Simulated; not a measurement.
Results of a calculation; reference values are marked as such.
Species: Cn. Configuration: [Rn] 5f14 6d10 7s2 (a chosen configuration; the ground configuration is not known). Level of theory: scalar-relativistic Kohn-Sham, BLYP, spin-unpolarised, spherical densities, finite nucleus; Fermi nuclear charge, rms radius 6.07 fm (estimated from 0.836 A^(1/3) + 0.57 fm) (a radial shooting solver on a logarithmic mesh with Libxc functionals).

Normalised radial functions P(r) = r R(r), r in bohr:

r               6p
0.0006111   0.0029
0.0008349   0.0047
0.001141    0.0075
0.001558    0.0120
0.002112    0.0188
0.002885    0.0296
0.003941    0.0460
0.005385    0.0702
0.007356    0.1041
0.01005     0.1477
0.01373     0.1956
0.01876     0.2322
0.02562     0.2277
0.03473     0.1468
0.04744    -0.0308
0.06481    -0.2420
0.08855    -0.3122
0.121      -0.0753
0.1653      0.3288
0.2258      0.3842
0.3084     -0.1579
0.4214     -0.6206
0.5711     -0.2116
0.7802      0.7133
1.066       1.1230
1.456       0.8108
1.989       0.3386
2.718       0.0826
3.713       0.0108
5.072       0.0006
6.929       0.0000

6p: eigenvalue -61.023 eV, 4 radial nodes at r = 0.0453, 0.128, 0.287, 0.615 bohr, <r> = 1.17 bohr, 90 % of the charge inside 1.66 bohr.

The run behind this took 0.19 s of wall time on one thread (processor not recorded).
